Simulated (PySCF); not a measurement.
C4H9OSi: g tensor and hyperfine couplings

Species: C4H9OSi (doublet state).
Atom-mapped SMILES: `[CH3:1][O:2][SiH:3]1[CH2:4][CH:5][CH2:6]1` (hydrogens: H7, H8, H9 on C1; H10 on Si3; H11, H12 on C4; H13 on C5; H14, H15 on C6)

Cartesian coordinates in Å at the GFN2-xTB level; atoms count from 1:
```xyz
15
C4H9OSi angstrom
C      2.7114   -0.0497   -0.2051
O      1.4372    0.4089    0.1354
Si     0.0414    0.2502   -0.6718
C     -1.1927   -1.1765   -0.3117
C     -2.1917   -0.1277    0.0456
C     -1.4053    1.1276    0.2044
H      2.7656   -1.1375   -0.1235
H      2.9648    0.2375   -1.2278
H      3.4254    0.4002    0.4854
H      0.1890    0.5151   -2.1037
H     -1.5165   -1.8532   -1.1038
H     -0.9215   -1.8037    0.5442
H     -3.2395   -0.1733   -0.1853
H     -1.8581    2.0040   -0.2592
H     -1.2139    1.3861    1.2493
```

The hyperfine couplings belong to this conformer and change with its torsions.

Level of theory: PySCF, UKS B3LYP, pcH-1 on C H O Si, non-relativistic, mean-field spin-orbit, GIAO. Geometry: GFN2-xTB, one conformer, isolated molecule. A GFN2-xTB geometry isn't a minimum of the functional, and hyperfine couplings can be far from their values at a DFT geometry. The SCF solution wasn't tested for stability.

| Quantity | Value |
| --- | --- |
| g1, g2, g3 | 2.00170, 2.00293, 2.00299 |
| g_iso | 2.00254 |
| Form of g | close to axial: the two nearest values differ by 4 % of g3 − g1 |
| ⟨S²⟩ | 0.7542 (exact 0.7500) |
| α and β electrons | 28, 27 |
| HOMO–LUMO gap, α and β orbitals | 5.61, 6.15 eV |
| Total energy | -522.54241 Eh |

Hyperfine couplings atom by atom, in MHz; T1 to T3 are the principal values of the dipolar part; ρ(0) is the spin density at the nucleus:

```
atom  isotope  a_iso  of which spin–orbit     T1     T2     T3  Mulliken spin population  ρ(0) (bohr⁻³)
  C1      13C    0.9                  0.0   -0.3   -0.2    0.5                      0.00         0.0008
  O2      17O   -6.6                  0.0   -1.5    0.7    0.9                      0.00         0.0109
 Si3     29Si  -96.8                  0.0   -3.3    0.5    2.8                      0.03         0.1089
  C4      13C  -31.7                  0.0   -3.1    0.3    2.9                     -0.08        -0.0282
  C5      13C  115.7                 -0.1  -77.9  -77.4  155.3                      0.98         0.1030
  C6      13C  -31.3                  0.0   -3.3    0.3    2.9                     -0.07        -0.0278
  H7       1H   -0.1                  0.0   -0.7   -0.6    1.2                      0.00         0.0000
  H8       1H   -0.1                  0.0   -0.6   -0.5    1.1                      0.00         0.0000
  H9       1H    0.5                  0.0   -0.5   -0.4    0.9                      0.00         0.0001
 H10       1H    8.1                  0.0   -2.0   -1.8    3.8                      0.01         0.0018
 H11       1H   58.2                  0.0   -4.5   -3.0    7.5                      0.03         0.0130
 H12       1H  152.5                  0.0   -5.6   -4.1    9.7                      0.06         0.0341
 H13       1H  -58.7                  0.0  -37.2   -0.1   37.4                     -0.04        -0.0131
 H14       1H   60.1                  0.0   -4.6   -2.9    7.5                      0.03         0.0134
 H15       1H  151.4                  0.0   -5.6   -4.1    9.7                      0.06         0.0339
```

The Mulliken spin populations are largest on C5 (+0.98), C4 (-0.08) and C6 (-0.07). C5 is the only atom above +0.15. The angles at C5 add up to 355.2°, so it is nearly planar; its axial dipolar tensor and the negative coupling of its proton fit spin in a p orbital normal to that plane.

Under fast tumbling the dipolar parts average out, and these isotropic splittings remain: 2 × 1H (H12/H15, I = 1/2, 3 lines) with 5.42 mT, 2 × 1H (H11/H14, I = 1/2, 3 lines) with 2.11 mT, 1 × 1H (H13, I = 1/2, 2 lines) with 2.09 mT and 1 × 1H (H10, I = 1/2, 2 lines) with 0.29 mT.

Nuclei that the bonding pattern makes equivalent are averaged, as if the motion that swaps them (rotation, inversion, ring flip) were fast.

The 13C coupling of C5 (115.7 MHz) shows only in satellite lines or after enrichment, since that isotope makes up about 1.07 % of natural carbon.

The 29Si coupling of Si3 (-96.8 MHz) shows only in satellite lines or after enrichment, since that isotope makes up about 4.7 % of natural silicon.

β density exceeds α density at some nuclei, such as C4/C6 (-0.0280) and H13 (-0.0131), spin density in bohr⁻³. In a single determinant that takes different orbitals for the two spins, that is spin polarisation.

The run took 66 s wall (with the writing of density and orbital grids) on one thread, Arm Neoverse V1 (aarch64), shared host, and the process peaked at 0.88 GiB of memory.
